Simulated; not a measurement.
Values are calculated unless marked as measured or tabulated.
All-electron atom: the sulfur ion S5+ in [He] 2s2 2p5.5 3s1.5 (fractional occupations, a model configuration).

Level of theory: Dirac Kohn-Sham, B86b exchange with PBE correlation, spin-unpolarised, spherical densities, point nucleus; open shells are shared between the two j in proportion to 2j + 1 (a radial shooting solver on a logarithmic mesh with Libxc functionals).

Energy parts (eV):
total: -10594.182
kinetic: 10645.916
electron-nucleus: -24266.276
Hartree: 3652.998
exchange-correlation: -626.820

Orbitals (lengths in bohr, moments of r in powers of bohr):
orbital,occ.,eigenvalue (eV),<r>,<r^2>,small-component weight
1s1/2,2,-2509.260,0.09681,0.01261,3.24e-03
2s1/2,2,-303.1888,0.4705,0.2627,5.10e-04
2p1/2,1.83333,-250.1565,0.4290,0.2287,4.90e-04
2p3/2,3.66667,-248.8270,0.4311,0.2309,4.87e-04
3s1/2,1.5,-83.7335,1.381,2.171,1.18e-04
3p1/2,0,-70.7329,1.451,2.424,1.06e-04
3p3/2,0,-70.5464,1.455,2.436,1.05e-04
4s1/2,0,-37.3630,2.854,9.160,4.99e-05

The highest occupied level is 3s1/2 at -83.734 eV. The density falls to 0.001 e/bohr^3 at r = 2.60 bohr.

Run time: the calculation behind this took 0.09 s of wall time on one thread (processor not recorded).
